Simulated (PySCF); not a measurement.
**Unknowns**

PySCF calculation with NMR shieldings at PBE0/pcSseg-1/GIAO and geometry from GFN2-xTB; no solvent model, relativity neglected, averaged over atoms made equivalent by symmetry, fast rotation or ring inversion, one computed conformer.

Shifts are taken against calculated references (same method and geometry level): ¹H (σref 31.72), ¹³C (σref 186.93) against TMS. Splittings of carbon signals by F and P are missing where no couplings were computed. Where no couplings were computed, multiplicities follow the n + 1 count of equivalent neighbours, and m marks all less simple cases (inequivalent or close neighbours, rings, F or P nearby). Shifts are as computed. Against solution values, carbons near 30 ppm lie about +3 ppm off and those near 130 ppm about +5 ppm. Of 1309 compounds with measured shifts, 239 miss one by over three times the rms of a fit or turn the order of signals round; such compounds aren't used in these exercises. OH and NH positions are gas-phase values without hydrogen bonding to other molecules.

Question: C4H10NPSi. ¹H NMR (400 MHz, computed): δ 6.78 (m, 1H), 6.10 (m, 1H), 5.85 (m, 1H), 5.81 (m, 1H), 5.50 (m, 1H), 5.50 (m, 1H), 1.11 (m, 2H), 0.56 (br s, 2H). ¹³C{¹H} NMR (computed): δ 153.9 (C), 150.2 (CH), 139.9 (CH2), 122.8 (CH2). Give a structure.

Answer: SMILES C(C=C)(=C)[Si@@H](N)P. 4 carbon signals for 4 carbons: no two carbons are equivalent. Carbon types of the structure: 1 × C, 1 × CH, 2 × CH2, leaving 5 H on heteroatoms. δC 153.9: fully substituted alkene carbon; as expected for a trigonal carbon in a double bond. δC 150.2: alkene CH; an sp2 carbon of a C=C bond. δC 139.9, 122.8: terminal =CH2 carbon; the olefinic region. δH 6.10, 5.81, 5.50, 5.50: hydrogen on a terminal =CH2 carbon; a vinylic proton, deshielded by the sp2 carbon and the C=C anisotropy.

The shifts were computed for this structure.

Question: C4H14N2OSi2. ¹H NMR (500 MHz, computed): δ 6.55 (m, 1H), 6.42 (m, 1H), 5.97 (m, 1H), 5.17 (s, 3H), 2.65 (s, 6H), 0.44 (br s, 2H). ¹³C{¹H} NMR (computed): δ 145.9, 142.7, 39.0. What is it?

Answer: `C=C[Si@](N)(O[SiH3])N(C)C`. Rings plus π bonds: 1 (no ring in the answer). 3 carbon signals for 4 carbons: some carbons are equivalent by symmetry or fast rotation. Carbon types of the structure: 1 × CH, 1 × CH2, 2 × CH3, leaving 5 H on heteroatoms. δC 145.9: alkene CH; as expected for a trigonal carbon in a double bond. δC 142.7: terminal =CH2 carbon; an sp2 carbon of a C=C bond. δC 39.0: methyl carbon bonded to N; the inductive effect lowers its shielding. δH 6.42, 5.97: hydrogen on a terminal =CH2 carbon; olefinic region.

The data come from this structure; uniqueness wasn't tested.

Of two timed runs behind this (PBE0/pcSseg-1 NMR shielding; inputs of 17 to 23 atoms), the shorter took 50 s of wall time and the longer 1.8 min, on one thread of Arm Neoverse N1. The hosts were shared with other jobs, which can slow a run.
